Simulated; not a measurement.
Results of a calculation; reference values are marked as such.
All-electron atom: Ra II in [Xe] 4f14 5d10 6p6 7s1 7p2 (not the ground configuration).

Level of theory: Dirac Kohn-Sham, PBE, spin-unpolarised, spherical densities, finite nucleus; open shells are shared between the two j in proportion to 2j + 1; Fermi nuclear charge, rms radius 5.7211 fm (a radial shooting solver on a logarithmic mesh with Libxc functionals).

Energy parts (hartree):
part                       energy
total                 -25035.5884
kinetic                29955.1360
electron-nucleus      -63937.7963
Hartree                 9387.7848
exchange-correlation    -440.7128

Orbitals (lengths in bohr, moments of r in powers of bohr):
1s1/2: occ. 2; eigenvalue (hartree) -3819.017; <r> 0.01457; small-component weight 1.15e-01
2s1/2: occ. 2; eigenvalue (hartree) -701.7958; <r> 0.06046; small-component weight 2.68e-02
2p1/2: occ. 2; eigenvalue (hartree) -676.2609; <r> 0.04921; small-component weight 2.70e-02
2p3/2: occ. 4; eigenvalue (hartree) -563.2576; <r> 0.05890; small-component weight 2.32e-02
3s1/2: occ. 2; eigenvalue (hartree) -174.6124; <r> 0.1572; small-component weight 9.14e-03
3p1/2: occ. 2; eigenvalue (hartree) -162.9057; <r> 0.1480; small-component weight 9.10e-03
3p3/2: occ. 4; eigenvalue (hartree) -137.1838; <r> 0.1655; small-component weight 8.00e-03
3d3/2: occ. 4; eigenvalue (hartree) -118.1519; <r> 0.1431; small-component weight 7.89e-03
3d5/2: occ. 6; eigenvalue (hartree) -112.8171; <r> 0.1484; small-component weight 7.60e-03
4s1/2: occ. 2; eigenvalue (hartree) -43.38741; <r> 0.3438; small-component weight 3.25e-03
4p1/2: occ. 2; eigenvalue (hartree) -38.16585; <r> 0.3429; small-component weight 3.16e-03
4p3/2: occ. 4; eigenvalue (hartree) -31.61736; <r> 0.3785; small-component weight 2.73e-03
4d3/2: occ. 4; eigenvalue (hartree) -23.16310; <r> 0.3778; small-component weight 2.52e-03
4d5/2: occ. 6; eigenvalue (hartree) -21.94631; <r> 0.3888; small-component weight 2.42e-03
4f5/2: occ. 6; eigenvalue (hartree) -10.88133; <r> 0.3849; small-component weight 2.07e-03
4f7/2: occ. 8; eigenvalue (hartree) -10.57874; <r> 0.3905; small-component weight 2.03e-03
5s1/2: occ. 2; eigenvalue (hartree) -9.59174; <r> 0.7321; small-component weight 9.84e-04
5p1/2: occ. 2; eigenvalue (hartree) -7.64576; <r> 0.7673; small-component weight 8.94e-04
5p3/2: occ. 4; eigenvalue (hartree) -6.20575; <r> 0.8475; small-component weight 7.56e-04
5d3/2: occ. 4; eigenvalue (hartree) -3.36535; <r> 0.9719; small-component weight 5.74e-04
5d5/2: occ. 6; eigenvalue (hartree) -3.15839; <r> 1.001; small-component weight 5.44e-04
6s1/2: occ. 0; eigenvalue (hartree) -1.88811; <r> 1.622; small-component weight 2.37e-04
6p1/2: occ. 2; eigenvalue (hartree) -1.33699; <r> 1.808; small-component weight 1.91e-04
6p3/2: occ. 4; eigenvalue (hartree) -1.09060; <r> 2.010; small-component weight 1.57e-04
6d3/2: occ. 0; eigenvalue (hartree) -0.44093; <r> 2.805; small-component weight 8.21e-05
6d5/2: occ. 0; eigenvalue (hartree) -0.41814; <r> 2.901; small-component weight 7.72e-05
7s1/2: occ. 1; eigenvalue (hartree) -0.42220; <r> 3.744; small-component weight 4.94e-05
7p1/2: occ. 0.666667; eigenvalue (hartree) -0.29432; <r> 4.395; small-component weight 3.56e-05
7p3/2: occ. 1.33333; eigenvalue (hartree) -0.25529; <r> 4.810; small-component weight 3.03e-05

The highest occupied level is 7p3/2 at -6.947 eV. The configuration is held as typed, so some empty levels lie below it. The electron density at the nucleus is 4.433e+06 e/bohr^3. The density falls to 0.001 e/bohr^3 at r = 5.78 bohr.

Time and hardware: the run behind this took 0.25 s (wall time) on one thread (processor not recorded).
